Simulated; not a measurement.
Am43+, 52 electrons, occupied as [Kr] 4d10 4f6.

All-electron calculation, non-relativistic Kohn-Sham, PBE, spin-polarised, spherical densities, point nucleus; open shells are filled with parallel spins first (spin-orbit coupling, left out, can overturn this in heavy ions); relativity is left out, which matters for an element this heavy. Program: a radial shooting solver on a logarithmic mesh with Libxc functionals.

Energy parts (hartree):
total: -26597.9890
kinetic: 26594.7885
electron-nucleus: -59537.6976
Hartree: 6731.5139
exchange-correlation: -386.5937

Orbitals (lengths in bohr, moments of r in powers of bohr; r(90%) holds 90 % of the orbital's charge):
\begin{tabular}{lrrrrr}
orbital & occ. & eigenvalue (hartree) & r(90%) & <1/r> & <r> \\ \hline
1s down & 1 & -4011.193 & 0.0283 & 94.44 & 0.01591 \\
1s up & 1 & -4011.193 & 0.0283 & 94.44 & 0.01591 \\
2s up & 1 & -753.6112 & 0.102 & 22.43 & 0.06651 \\
2s down & 1 & -753.5794 & 0.102 & 22.43 & 0.06651 \\
2p up & 3 & -731.9955 & 0.0903 & 22.48 & 0.05606 \\
2p down & 3 & -731.9772 & 0.0903 & 22.48 & 0.05606 \\
3s up & 1 & -238.9298 & 0.239 & 8.912 & 0.1643 \\
3s down & 1 & -238.4325 & 0.238 & 8.923 & 0.1641 \\
3p up & 3 & -228.4258 & 0.231 & 8.875 & 0.1556 \\
3p down & 3 & -227.9782 & 0.231 & 8.887 & 0.1554 \\
3d up & 5 & -208.8749 & 0.207 & 8.816 & 0.1346 \\
3d down & 5 & -208.5600 & 0.206 & 8.827 & 0.1344 \\
4s up & 1 & -102.4266 & 0.470 & 4.292 & 0.3330 \\
4s down & 1 & -102.0057 & 0.471 & 4.280 & 0.3336 \\
4p up & 3 & -97.52481 & 0.470 & 4.234 & 0.3295 \\
4p down & 3 & -97.09622 & 0.471 & 4.221 & 0.3302 \\
4d up & 5 & -88.53512 & 0.465 & 4.123 & 0.3190 \\
4d down & 5 & -88.07447 & 0.466 & 4.108 & 0.3199 \\
4f up & 6 & -76.65347 & 0.437 & 3.948 & 0.2926 \\
4f down & 0 & -76.08449 & 0.439 & 3.938 & 0.2936 \\
\end{tabular}

The highest occupied level is 4f up at -2085.8 eV. Spin moment in Bohr magnetons: 6. Summed over all electrons, <r^2> = 3.209 bohr^2, which gives a Langevin (diamagnetic) susceptibility term of -2.54 x 10^-6 cm^3/mol. The spin density at the nucleus is -9.71 e/bohr^3 (1s 0.03, 2s -4.21, 3s -19.86, 4s 14.33). For comparison, the ionisation energy in NIST's Atomic Spectra Database is 2070 eV (theoretical). In exact Kohn-Sham theory the highest level is minus the ionisation energy; the functional's error, spin-orbit coupling or QED terms that a run lacks, the filling of open shells and the uncertainty of a tabulated value can all part the two.

Time and hardware: the calculation behind this needed 0.15 s (wall time) on one thread (processor not recorded).
